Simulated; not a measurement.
Po32+, configuration [Kr] 4d10 4f6. All-electron calculation, scalar-relativistic Kohn-Sham, LDA (Slater exchange, VWN5 correlation), spin-polarised, spherical densities, finite nucleus; open shells are filled with parallel spins first (spin-orbit coupling, left out, can overturn this in heavy ions); Fermi nuclear charge, rms radius 5.5628 fm. Program: a radial shooting solver on a logarithmic mesh with Libxc functionals.

Unscreened Slater integrals over Kohn-Sham orbitals (eV). They are taken over the spin-up orbitals.

| integral | value |
|---|---|
| F0(4f,4f) | 67.383 |
| F2(4f,4f) | 35.594 |
| F4(4f,4f) | 23.200 |
| F6(4f,4f) | 16.965 |
| F0(4f,4d) | 65.025 |
| F2(4f,4d) | 32.544 |
| F4(4f,4d) | 21.169 |
| G1(4f,4d) | 34.532 |
| G3(4f,4d) | 23.452 |
| G5(4f,4d) | 17.120 |
| F0(4f,4p) | 65.583 |
| F2(4f,4p) | 33.297 |
| G2(4f,4p) | 27.248 |
| G4(4f,4p) | 19.762 |
| F0(4f,4s) | 67.441 |
| G3(4f,4s) | 24.294 |
| F0(4d,4d) | 63.876 |
| F2(4d,4d) | 32.622 |
| F4(4d,4d) | 22.128 |
| F0(4d,4p) | 64.323 |
| F2(4d,4p) | 33.063 |
| G1(4d,4p) | 41.439 |
| G3(4d,4p) | 26.389 |
| F0(4d,4s) | 65.915 |
| G2(4d,4s) | 32.961 |
| F0(4p,4p) | 64.924 |
| F2(4p,4p) | 33.908 |
| F0(4p,4s) | 66.529 |
| G1(4p,4s) | 44.875 |
| F0(4s,4s) | 68.319 |

Derived for the open shells (J is the average intra-shell exchange parameter used in DFT+U). 4f: F4/F2 = 0.652, F6/F2 = 0.477, J = (286 F2 + 195 F4 + 250 F6)/6435 = 2.944 eV.

Timing: the calculation behind this took 0.18 s (wall time) on one thread (processor not recorded).
